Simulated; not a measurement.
The numbers below are computed, except where a source is named.
Effect of the nuclear size on the mendelevium ion Md3+, [Rn] 5f12. Level of theory: Dirac Kohn-Sham, PBE, spin-unpolarised, spherical densities, finite nucleus; open shells fill j = l - 1/2 first; Fermi nuclear charge, rms radius 5.89 fm (a radial shooting solver on a logarithmic mesh with Libxc functionals). The rms radius is varied about that value; shifts are against it.

| rms radius (fm) | total energy shift (eV) | density at nucleus (e/bohr^3) | 1s1/2 shift (meV) | 2s1/2 shift (meV) | 5p1/2 shift (meV) | 6s1/2 shift (meV) | 6p1/2 shift (meV) | 5f7/2 shift (meV) | 7s1/2 (empty) shift (meV) |
|---|---|---|---|---|---|---|---|---|---|
| 5.1497 | -209 | 1.461e+07 | -78400 | -14600 | -27.6 | -54.9 | -4.35 | 4.18 | -8.81 |
| 5.462 | -122 | 1.401e+07 | -45800 | -8540 | -16.1 | -32.0 | -2.55 | 2.44 | -5.14 |
| 5.8921 | 0 | 1.328e+07 | 0.000 | 0.000 | 0.000 | 0.000 | 0.000 | 0.000 | 0.000 |
| 6.2515 | 104 | 1.273e+07 | 39000 | 7270 | 13.8 | 27.3 | 2.18 | -2.08 | 4.38 |
| 6.5697 | 198 | 1.229e+07 | 74100 | 13800 | 26.3 | 51.8 | 4.14 | -3.96 | 8.32 |

Slopes of the eigenvalues against <r^2> in GHz/fm^2, as finite differences over the two radii next to the reference (eigenvalue slopes, not the field-shift constants of lines): 1s1/2 2220000, 2s1/2 413000, 5p1/2 783, 6s1/2 1550, 6p1/2 123, 5f7/2 -118, 7s1/2 (empty) 249.

Run times: 5 timed runs behind this took 0.2 s of wall time each, on one thread (processor not recorded).
